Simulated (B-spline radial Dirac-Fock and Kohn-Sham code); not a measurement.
Calculated with an atomic code on a B-spline grid, using multi-electron Dirac-Fock with separately optimised hole states, Breit and Lamb-shift corrections added in first order. Free neutral atoms.

Question: Order these X-ray lines by photon energy, lowest first.
A. Pm Lγ2
B. Ir Lγ5
C. Ir Lγ4
D. Fr Lα2
E. Tl Lβ3
F. Pt Lβ15

Answer: A (7161.8 eV), F (11229.3 eV), D (11893.4 eV), B (12127.5 eV), E (12391.3 eV), C (13377.2 eV).
